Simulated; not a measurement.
Several starts with the same atoms were relaxed. InH3. Multiplicity 1 throughout.

The numbers are results of frozen-core CCSD(T)/def2-TZVP with def2 ECPs, restricted, not measurements.

```json
[
 {"": "A", "start": "pyramidal, angles summing to 284°", "first stationary point": "minimum", "final structure": "same bonds, trigonal planar", "point group": "D3h", "ΔE (kcal/mol)": "0.0"},
 {"": "B", "start": "T-shaped", "first stationary point": "minimum", "final structure": "same bonds, trigonal planar", "point group": "D3h", "ΔE (kcal/mol)": "0.0"},
 {"": "C", "start": "trigonal planar", "first stationary point": "minimum", "final structure": "same bonds, trigonal planar", "point group": "D3h", "ΔE (kcal/mol)": "0.0"}
]
```

ΔE is the electronic energy of the final structure above the lowest one found. Bonds are judged by distance (1.2 times the sum of covalent radii, 1.32 for bridging hydrogen, 1.5 where pieces are held stiffly; atoms across a flat four-ring of two O, N, S or halogen bridges, and doubly bridged s-block atoms, are not joined). A few starts can't show that the lowest structure is among them.
Frozen orbitals beyond the core potentials: 4.
